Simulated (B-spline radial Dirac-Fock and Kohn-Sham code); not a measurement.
**Magnetic form factor of the 5f shell of Pa⁴⁺**

System: the Pa⁴⁺ ion, configuration 1s2 2s2 2p6 3s2 3p6 3d10 4s2 4p6 4d10 4f14 5s2 5p6 5d10 5f1 6s2 6p6, inside a Watson sphere of charge -4 and radius 1.8 Å (a model of the Madelung potential; inside it an electron's potential energy is raised by 32.0 eV).

Input of the calculation (task.json; shells as n, l, electrons):

```json
{"items": [{
  "Z": 91,
  "q": 4,
  "cfg": [[1, 0, 2], [2, 0, 2], [2, 1, 6], [3, 0, 2], [3, 1, 6], [3, 2, 10], [4, 0, 2], [4, 1, 6], [4, 2, 10], [4, 3, 14], [5, 0, 2], [5, 1, 6], [5, 2, 10], [5, 3, 1], [6, 0, 2], [6, 1, 6]],
  "A": 231,
  "rrms": 5.6995,
  "watson": [-4, 1.8],
  "do": ["scatter"],
  "s": [0.0, 0.05, 0.1, 0.15, 0.2, 0.25, 0.3, 0.35, 0.4, 0.45, 0.5, 0.6, 0.7, 0.8, 0.9, 1.0, 1.1, 1.2, 1.4, 1.6, 1.8, 2.0, 2.5, 3.0, 3.5, 4.0, 5.0, 6.0],
  "pz": [0, 0.1, 0.14, 0.2, 0.29, 0.41, 0.59, 0.84, 1.2, 1.7, 2.4, 3.5, 4.9, 7.0, 10.0, 14.0, 20.0, 29.0, 41.0, 59.0, 84.0],
  "hv_scatter": [1000, 2000, 5000, 8047.8, 10000, 17479.3, 50000, 500000]
}]}
```

Command: `python xray_run.py task.json out`

Calculated with a radial atomic solver, using configuration-average Dirac-Fock orbitals. ⟨j_K⟩ is the integral of the 5f radial density with the spherical Bessel function j_K(4πsr), s = sin θ/λ.

Hund's rules give S = 1/2, L = 3, J = 5/2 for 5f1, so g = 0.857, and the dipole approximation is F = ⟨j0⟩ + C₂⟨j2⟩ with C₂ = (2 − g)/g = 1.333.

| s (Å⁻¹) | ⟨j0⟩ | ⟨j2⟩ | ⟨j4⟩ | ⟨j6⟩ | F (dipole) |
| --- | --- | --- | --- | --- | --- |
| 0 | 1.0000 | 0.0000 | 0.0000 | 0.0000 | 1.0000 |
| 0.05 | 0.9592 | 0.0161 | 0.0001 | 0.0000 | 0.9807 |
| 0.1 | 0.8477 | 0.0585 | 0.0017 | 0.0000 | 0.9257 |
| 0.15 | 0.6924 | 0.1125 | 0.0074 | 0.0004 | 0.8423 |
| 0.2 | 0.5237 | 0.1627 | 0.0185 | 0.0016 | 0.7406 |
| 0.25 | 0.3664 | 0.1986 | 0.0346 | 0.0043 | 0.6312 |
| 0.3 | 0.2347 | 0.2161 | 0.0534 | 0.0091 | 0.5229 |
| 0.35 | 0.1340 | 0.2163 | 0.0720 | 0.0159 | 0.4224 |
| 0.4 | 0.0629 | 0.2030 | 0.0881 | 0.0241 | 0.3335 |
| 0.45 | 0.0169 | 0.1809 | 0.1000 | 0.0331 | 0.2581 |
| 0.5 | -0.0098 | 0.1544 | 0.1072 | 0.0421 | 0.1961 |
| 0.6 | -0.0257 | 0.1005 | 0.1083 | 0.0570 | 0.1082 |
| 0.7 | -0.0174 | 0.0562 | 0.0968 | 0.0656 | 0.0575 |
| 0.8 | -0.0029 | 0.0256 | 0.0791 | 0.0678 | 0.0312 |
| 0.9 | 0.0097 | 0.0074 | 0.0600 | 0.0648 | 0.0196 |
| 1 | 0.0179 | -0.0015 | 0.0425 | 0.0583 | 0.0158 |
| 1.1 | 0.0217 | -0.0044 | 0.0280 | 0.0499 | 0.0158 |
| 1.2 | 0.0222 | -0.0037 | 0.0169 | 0.0410 | 0.0172 |
| 1.4 | 0.0175 | 0.0016 | 0.0038 | 0.0247 | 0.0196 |
| 1.6 | 0.0106 | 0.0067 | -0.0009 | 0.0127 | 0.0196 |

Radial moments of the shell: ⟨r²⟩ = 2.267, ⟨r⁴⟩ = 9.833, ⟨r⁶⟩ = 79.04 in powers of bohr.
